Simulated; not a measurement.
Values are calculated unless marked as measured or tabulated.
Kinetic energies: the exact non-interacting value of the Kohn-Sham orbitals and orbital-free approximations, as 100 (|E| - |E exact|)/|E exact|, negative where the magnitude is too small. Species: Co15+ [Ne] 3s2; Yb [Xe] 4f14 6s2; Mc [Rn] 5f14 6d10 7s2 7p3; Rg [Rn] 5f14 6d10 7s1; Ac2+ [Rn] 7s1. Level of theory: non-relativistic Kohn-Sham, exchange-only B88, spin-polarised, spherical densities, point nucleus (a radial shooting solver on a logarithmic mesh with Libxc functionals). Every spin shell is full or empty, so the densities are truly spherical. Functionals are evaluated on that one density, not self-consistently.

functional         Co15+       Yb       Mc       Rg     Ac2+
exact (hartree)  1275.31  13392.3  43584.2  40076.4  23721.7
Thomas-Fermi       -6.81    -4.89    -4.10    -4.14    -4.45
von Weizsacker    -43.17   -62.92   -68.68   -68.31   -65.85
TF + vW           +50.02   +32.19   +27.22   +27.55   +29.71
TF + vW/9          -0.49    -0.77    -0.62    -0.62    -0.65
TF + vW/5          +4.56    +2.52    +2.16    +2.20    +2.38
LC94               +0.21    -0.05    +0.04    +0.04    +0.04
APBEK              +0.32    -0.02    +0.05    +0.05    +0.06
revAPBEK           +0.64    +0.13    +0.16    +0.17    +0.19
Perdew 92          -0.48    -0.76    -0.62    -0.61    -0.64
Thakkar            -0.09    -0.81    -0.88    -0.86    -0.79
Pearson            -1.35    -0.94    -0.74    -0.74    -0.79
LKT               +28.33   +16.69   +13.89   +14.08   +15.30
DePristo-Kress     +0.12    -0.26    -0.21    -0.20    -0.19
Ernzerhof          +0.09    -0.55    -0.45    -0.45    -0.45

Timing: 5 timed runs behind this took 0.07 to 0.27 s of wall time each (median 0.23 s), on one thread (processor not recorded).
